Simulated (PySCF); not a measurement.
Several orderings of computed values.

Species are written as SMILES; each is one conformer at its optimised geometry, gas phase, non-relativistic unless stated; the electronic structure was computed with PySCF and density fitting.

Dipoles, sizes and rotational constants follow the conformer. The torsions of the flexible species, by atom-mapped SMILES:
- `[CH3:1][CH2:2][CH2:3][SiH2:4][SiH2:5][OH:6]`: C1–C2–C3–Si4 60°, C2–C3–Si4–Si5 -89°, C3–Si4–Si5–O6 -170°, H–O6–Si5–Si4 -59°
- `[CH3:1][O:2][CH2:3][CH:4]([SiH3:5])[SiH3:6]`: C1–O2–C3–C4 172°, O2–C3–C4–Si5 -36°
- `[CH2:1]=[CH:2][Si@H:3]([Cl:4])[SiH2:5][O:6][SiH3:7]`: C1–C2–Si3–Cl4 5°, C2–Si3–Si5–O6 -57°
- `[CH3:1][C:2](=[O:3])[Si:4]([SiH3:5])([SiH3:6])[Cl:7]`: C1–C2–Si4–Si5 -115°
- `[CH3:1][CH2:2][C:3]([CH3:4])[SH:5]`: C1–C2–C3–C4 -82°, H–S5–C3–C2 30°
- `[NH2:1][CH2:2][C@@H:3]1[SiH2:4][C@@:5]1([F:6])[CH:7]([F:8])[F:9]`: N1–C2–C3–Si4 -59°, Si4–C5–C7–F8 -58°, H–N1–C2–C3 -64°, H–N1–C2–C3 178°
- `[CH3:1][S:2][SiH2:3][CH2:4][CH2:5][N:6]([CH3:7])[CH3:8]`: C1–S2–Si3–C4 -178°, S2–Si3–C4–C5 -177°, Si3–C4–C5–N6 -167°, C4–C5–N6–C7 164°

Task: Rank by lowest singlet excitation, highest first (TDDFT CAM-B3LYP/def2-SVPD at GFN2-xTB geometries).
A. `[SiH2](C#CC#CC=O)Cl`
B. `[SiH3]C([SiH3])COC`
C. `[SiH2](O)[SiH2]CCC`
D. `C=C[Si@H](Cl)[SiH2]O[SiH3]`

Result: B (7.32 eV), C (6.03 eV), D (5.86 eV), A (3.67 eV).

Task: Rank by electronic spatial extent ⟨r²⟩ about the centre of nuclear charge, lowest first (CAM-B3LYP/def2-SVPD at GFN2-xTB geometries).
A. `COCC([SiH3])[SiH3]`
B. `O=CC#CC#C[SiH2]Cl`
C. `CCC[SiH2][SiH2]O`
D. `C=C[Si@H](Cl)[SiH2]O[SiH3]`

Result: A (1221 bohr²), C (1315 bohr²), D (2272 bohr²), B (2974 bohr²).

Task: Give the two extremes of that set in Å².

Result: `COCC([SiH3])[SiH3]`: 342 Å²; `O=CC#CC#C[SiH2]Cl`: 833 Å².

Task: Rank by HOMO–LUMO gap, highest first (CAM-B3LYP/def2-SVPD at GFN2-xTB geometries).
A. `CCC[SiH2][SiH2]O`
B. `O=CC#CC#C[SiH2]Cl`
C. `C=C[Si@H](Cl)[SiH2]O[SiH3]`
D. `COCC([SiH3])[SiH3]`

Result: D (10.32 eV), A (9.33 eV), C (9.01 eV), B (7.50 eV).

Task: Rank by lowest triplet excitation (Tamm–Dancoff), highest first (TDA CAM-B3LYP/def2-SVPD at GFN2-xTB geometries).
A. `C(C)C[SiH2][SiH2]O`
B. `O=CC#CC#C[SiH2]Cl`
C. `C=C[Si@H](Cl)[SiH2]O[SiH3]`
D. `[SiH3]C([SiH3])COC`

Result: D (7.13 eV), A (5.43 eV), C (4.28 eV), B (3.10 eV).

Task: Rank by smallest rotational constant, highest first (GFN2-xTB).
A. `NC[C@@H]1[SiH2][C@@]1(F)C(F)F`
B. `CC(=O)[Si]([SiH3])([SiH3])Cl`
C. `CC[C](C)S` [radical]
D. `CN(C)CC[SiH2]SC`

Result: C (2.149 GHz), B (0.896 GHz), A (0.830 GHz), D (0.417 GHz).

Timing: 8 timed runs behind this (inputs of 11 to 23 atoms) took 42 s to 1.9 min of wall time each (median 66 s), on one thread of various Arm Neoverse processors. Of these: TDDFT B3LYP/def2-SVPD (16 atoms), 49 s; TDDFT CAM-B3LYP/def2-SVPD (4 runs, 11 to 18 atoms), 43 s to 1.9 min each. The times give a sense of scale, and aren't a controlled comparison. The hosts were shared, so the times are rough.
